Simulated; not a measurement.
Species: the hassium ion Hs+. Configuration: [Rn] 5f14 6d4.5 7s2 7p0.5 (fractional occupations, a model configuration).

All-electron calculation, Dirac Kohn-Sham, PBE, spin-unpolarised, spherical densities, point nucleus; open shells fill j = l - 1/2 first. Program: a radial shooting solver on a logarithmic mesh with Libxc functionals.

Energy parts (eV):
| part | energy |
|---|---|
| total | -1169126.80 |
| kinetic | 1633080.77 |
| electron-nucleus | -3204892.32 |
| Hartree | 420490.43 |
| exchange-correlation | -17805.67 |

Orbitals (lengths in bohr, moments of r in powers of bohr; r(max) is where P^2 peaks):
1s1/2: occ. 2; eigenvalue (eV) -174506.9; <r> 0.01044; r(max) 0.005743; <1/r> 173.9; <r^2> 0.0001581; small-component weight 1.90e-01
2s1/2: occ. 2; eigenvalue (eV) -34841.75; <r> 0.04296; r(max) 0.03694; <1/r> 45.85; <r^2> 0.002267; small-component weight 4.63e-02
2p1/2: occ. 2; eigenvalue (eV) -33712.44; <r> 0.03382; r(max) 0.02477; <1/r> 45.50; <r^2> 0.001494; small-component weight 4.65e-02
2p3/2: occ. 4; eigenvalue (eV) -24845.42; <r> 0.04655; r(max) 0.03612; <1/r> 27.52; <r^2> 0.002648; small-component weight 3.59e-02
3s1/2: occ. 2; eigenvalue (eV) -9234.495; <r> 0.1134; r(max) 0.1060; <1/r> 16.13; <r^2> 0.01492; small-component weight 1.62e-02
3p1/2: occ. 2; eigenvalue (eV) -8732.624; <r> 0.1055; r(max) 0.09702; <1/r> 15.95; <r^2> 0.01317; small-component weight 1.61e-02
3p3/2: occ. 4; eigenvalue (eV) -6605.524; <r> 0.1282; r(max) 0.1191; <1/r> 11.16; <r^2> 0.01917; small-component weight 1.30e-02
3d3/2: occ. 4; eigenvalue (eV) -5885.819; <r> 0.1095; r(max) 0.09032; <1/r> 11.06; <r^2> 0.01409; small-component weight 1.29e-02
3d5/2: occ. 6; eigenvalue (eV) -5507.730; <r> 0.1158; r(max) 0.09581; <1/r> 10.30; <r^2> 0.01562; small-component weight 1.22e-02
4s1/2: occ. 2; eigenvalue (eV) -2583.550; <r> 0.2439; r(max) 0.2348; <1/r> 6.859; <r^2> 0.06739; small-component weight 6.23e-03
4p1/2: occ. 2; eigenvalue (eV) -2349.671; <r> 0.2403; r(max) 0.2298; <1/r> 6.716; <r^2> 0.06600; small-component weight 6.11e-03
4p3/2: occ. 4; eigenvalue (eV) -1752.737; <r> 0.2823; r(max) 0.2706; <1/r> 5.085; <r^2> 0.09056; small-component weight 4.91e-03
4d3/2: occ. 4; eigenvalue (eV) -1406.741; <r> 0.2742; r(max) 0.2567; <1/r> 4.917; <r^2> 0.08660; small-component weight 4.68e-03
4d5/2: occ. 6; eigenvalue (eV) -1307.183; <r> 0.2856; r(max) 0.2674; <1/r> 4.647; <r^2> 0.09371; small-component weight 4.43e-03
4f5/2: occ. 6; eigenvalue (eV) -852.0674; <r> 0.2655; r(max) 0.2199; <1/r> 4.427; <r^2> 0.08152; small-component weight 4.08e-03
4f7/2: occ. 8; eigenvalue (eV) -823.2467; <r> 0.2709; r(max) 0.2244; <1/r> 4.326; <r^2> 0.08468; small-component weight 3.97e-03
5s1/2: occ. 2; eigenvalue (eV) -647.8948; <r> 0.4868; r(max) 0.4708; <1/r> 3.144; <r^2> 0.2653; small-component weight 2.29e-03
5p1/2: occ. 2; eigenvalue (eV) -547.6155; <r> 0.4978; r(max) 0.4777; <1/r> 3.018; <r^2> 0.2787; small-component weight 2.18e-03
5p3/2: occ. 4; eigenvalue (eV) -382.2607; <r> 0.5825; r(max) 0.5558; <1/r> 2.387; <r^2> 0.3810; small-component weight 1.69e-03
5d3/2: occ. 4; eigenvalue (eV) -241.3221; <r> 0.6227; r(max) 0.5786; <1/r> 2.177; <r^2> 0.4398; small-component weight 1.46e-03
5d5/2: occ. 6; eigenvalue (eV) -217.5892; <r> 0.6492; r(max) 0.6014; <1/r> 2.065; <r^2> 0.4779; small-component weight 1.36e-03
5f5/2: occ. 6; eigenvalue (eV) -55.1654; <r> 0.7934; r(max) 0.6647; <1/r> 1.648; <r^2> 0.7397; small-component weight 9.11e-04
5f7/2: occ. 8; eigenvalue (eV) -50.6808; <r> 0.8140; r(max) 0.6783; <1/r> 1.604; <r^2> 0.7797; small-component weight 8.72e-04
6s1/2: occ. 2; eigenvalue (eV) -115.1498; <r> 1.024; r(max) 0.9530; <1/r> 1.356; <r^2> 1.170; small-component weight 6.29e-04
6p1/2: occ. 2; eigenvalue (eV) -81.8021; <r> 1.111; r(max) 1.013; <1/r> 1.232; <r^2> 1.384; small-component weight 5.32e-04
6p3/2: occ. 4; eigenvalue (eV) -51.0687; <r> 1.358; r(max) 1.216; <1/r> 0.9601; <r^2> 2.072; small-component weight 3.57e-04
6d3/2: occ. 4; eigenvalue (eV) -15.9284; <r> 1.875; r(max) 1.521; <1/r> 0.6872; <r^2> 4.069; small-component weight 1.82e-04
6d5/2: occ. 0.5; eigenvalue (eV) -13.7785; <r> 2.011; r(max) 1.616; <1/r> 0.6375; <r^2> 4.699; small-component weight 1.57e-04
7s1/2: occ. 2; eigenvalue (eV) -16.1969; <r> 2.586; r(max) 2.271; <1/r> 0.4935; <r^2> 7.499; small-component weight 9.64e-05
7p1/2: occ. 0.5; eigenvalue (eV) -9.7700; <r> 3.157; r(max) 2.690; <1/r> 0.3996; <r^2> 11.28; small-component weight 6.22e-05
7p3/2: occ. 0; eigenvalue (eV) -6.9149; <r> 3.953; r(max) 3.379; <1/r> 0.3140; <r^2> 17.65; small-component weight 3.93e-05

The highest occupied level is 7p1/2 at -9.770 eV. The density falls to 0.001 e/bohr^3 at r = 4.40 bohr. Summed over all electrons, <r^2> = 73.58 bohr^2, which gives a Langevin (diamagnetic) susceptibility term of -58.3 x 10^-6 cm^3/mol.

Time and hardware: the run behind this took 0.3 s on one thread (processor not recorded).
